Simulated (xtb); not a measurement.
Cl₂Lu, charge -1, singlet, at a GFN2-xTB geometry of the parent state (such geometries of metal compounds can be far from the true shape) (the multiplicity is a formal guess); xtb 6.7.1 with GFN2-xTB.

Input for xtb:
```
$ xtb mol.xyz --gfn 2 --chrg -1 --uhf 0 --json

# file mol.xyz
3

Lu     0.32942058    -0.02906296     0.40439223
Cl     0.64957434     0.39541055    -1.90993205
Cl    -2.02538970    -0.27402997     0.22099979
```

Problem. Predict the main parts of the log of this xtb run.

Solution. 
```
   ID    Z sym.   atoms
    1   71 Lu     1
    2   17 Cl     2, 3

           -------------------------------------------------
          |                Calculation Setup                |
           -------------------------------------------------

           -------------------------------------------------
          |                 G F N 2 - x T B                 |
           -------------------------------------------------

          ...................................................
          :                      SETUP                      :
          :.................................................:
          :  # basis functions                  30          :
          :  # atomic orbitals                  27          :
          :  # shells                            9          :
          :  # electrons                        18          :
          :  max. iterations                   250          :
          :  Hamiltonian                  GFN2-xTB          :
          :  restarted?                      false          :
          :  GBSA solvation                  false          :
          :  PC potential                    false          :
          :  electronic temp.          300.0000000     K    :
          :  accuracy                    1.0000000          :
          :  -> integral cutoff          0.2500000E+02      :
          :  -> integral neglect         0.1000000E-07      :
          :  -> SCF convergence          0.1000000E-05 Eh   :
          :  -> wf. convergence          0.1000000E-03 e    :
          :  Broyden damping             0.4000000          :
          :  net charge                         -1          :
          :  unpaired electrons                  0          :
          ...................................................

 iter      E             dE          RMSdq      gap      omega  full diag
   1     -8.6177829 -0.861778E+01  0.195E+01    0.13       0.0  T
   2    -10.0628777 -0.144509E+01  0.110E+01    0.00       1.0  T
   3    -10.2793554 -0.216478E+00  0.957E+00    0.06       1.0  T
   4    -10.3148375 -0.354821E-01  0.892E+00    0.08       1.0  T
   5    -10.3626574 -0.478199E-01  0.288E+00    0.13       1.0  T
   6    -10.3754149 -0.127575E-01  0.454E+00    0.17       1.0  T
   7    -10.3746331  0.781810E-03  0.539E+00    0.17       1.0  T
   8    -10.3835469 -0.891377E-02  0.139E+00    0.12       1.0  T
   9    -10.3825602  0.986611E-03  0.183E+00    0.11       1.0  T
[...]
         :: total energy             -10.377275616135 Eh    ::
[...]
        17                          0.2329510               6.3389
        18                          0.2330775               6.3424
        19                          0.2331509               6.3444
        20                          0.2352024               6.4002
       ...                                ...                  ...
        27                          0.7333562              19.9556
      -------------------------------------------------------------
                  HL-Gap            0.0046517 Eh            0.1266 eV
             Fermi-level           -0.1412940 Eh           -3.8448 eV

     #   Z          covCN         q      C6AA      α(0)
     1  71 Lu       1.454    -0.120   256.482    34.195
     2  17 Cl       0.727    -0.440   113.292    16.281
     3  17 Cl       0.727    -0.440   113.292    16.281

 Mol. C6AA /au·bohr⁶  :       1363.340040
 Mol. C8AA /au·bohr⁸  :     123447.841795
 Mol. α(0) /au        :         66.756364

Wiberg/Mayer (AO) data.
largest (>0.10) Wiberg bond orders for each atom

 ---------------------------------------------------------------------------
     #   Z sym  total        # sym  WBO       # sym  WBO       # sym  WBO
 ---------------------------------------------------------------------------
     1  71 Lu   1.905 --     2 Cl   0.952     3 Cl   0.952
     2  17 Cl   1.000 --     1 Lu   0.952
     3  17 Cl   1.000 --     1 Lu   0.952
 ---------------------------------------------------------------------------

Topologies differ in total number of bonds
Writing topology from bond orders to xtbtopo.mol

molecular dipole:
                 x           y           z       tot (Debye)
 q only:        1.069      -0.094       1.313
   full:        1.837      -0.162       2.255       7.403
molecular quadrupole (traceless):
                xx          xy          yy          xz          yz          zz
 q only:       -4.034      -1.907       6.153       3.893       1.930      -2.119
  q+dip:       -5.684      -3.023       7.481       8.305       2.657      -1.797
   full:       -5.501      -3.048       6.806       9.067       2.548      -1.304

           -------------------------------------------------
          | TOTAL ENERGY              -10.377275616135 Eh   |
          | GRADIENT NORM               0.026281642088 Eh/α |
          | HOMO-LUMO GAP               0.126578197448 eV   |
           -------------------------------------------------

normal termination of xtb
```
